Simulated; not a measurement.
Several settings on one geometry of GaH2(iPr) (C3H9Ga) (that of the charge 0 singlet, PBE0-D4/def2-SVP). The program on 4 threads of Arm Neoverse V1 on a shared host; times are rough.

Cartesian coordinates in Å:
```
Ga 1.299 1.358 -0.037
H 2.870 1.418 0.082
H 0.481 2.709 -0.117
C 0.285 -0.354 -0.054
C -0.682 -0.413 -1.235
C -0.453 -0.522 1.275
H 1.017 -1.174 -0.152
H -0.166 -0.360 -2.208
H -1.412 0.413 -1.205
H -1.262 -1.354 -1.228
H -1.030 -1.465 1.291
H 0.229 -0.550 2.140
H -1.176 0.294 1.448
```

Totals from different functionals, basis sets or treatments of relativity can't be compared as stabilities.

Correlated methods freeze 12 core orbitals; core or outer-core shells of Ga are correlated, in sets that lack core-valence functions.

The spins typed aren't always the lowest for that charge.

**Question.** Give the basis size and estimate the energy, ⟨S²⟩, dipole and time of these runs.

| run | method | charge | state | further keys |
| --- | --- | --- | --- | --- |
| 1 | RHF/def2-TZVP | 0 | singlet | scf: {lower_state_search: off}; forces asked |
| 2 | UKS B2PLYP/def2-mTZVP | 1 | doublet | forces asked |
| 3 | UKS B2GP-PLYP/STO-3G | 0 | triplet | scf: {omitted_lower_state_checks: [starts]}; forces asked |

**Answer.** 
```
run  functions  energy (Eh)  ⟨S²⟩  dipole (D)  wall time
  1        195   -2042.1057     –        0.76      3.2 s
  2        120   -2043.7120  0.76           –       16 s
  3         42   -2019.8303  2.01        0.47        8 s
```
